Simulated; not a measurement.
AlF2 (SMILES [F][Al][F]), doublet, geometry from GFN2-xTB (such geometries of metal compounds can be far from the true shape).

The input:
Input:
```yaml
crystal:
  periodic: [false, false, false]
  atoms:
    - {symbol: Al, position_ang: [-0.00451449, 0.34922303, 0.00195349]}
    - {symbol: F, position_ang: [1.55484400, -0.23215983, -0.00125071]}
    - {symbol: F, position_ang: [-1.54832307, -0.27227344, -0.00157100]}
basis:
  gaussian:
    orbitals: STO-3G
hamiltonian:
  xc: hf
correlation: {active_space: {window: {electrons: 5, orbitals: 6}}}
magnetization: {spin_polarized: false, initial_magnetization: 1}
```

Problem. Give the number of basis functions at the level CASSCF(5,6)/STO-3G.

Solution. 19

Problem. Predict the total energy from CASSCF(5,6)/STO-3G.

Solution. -435.1148 Eh
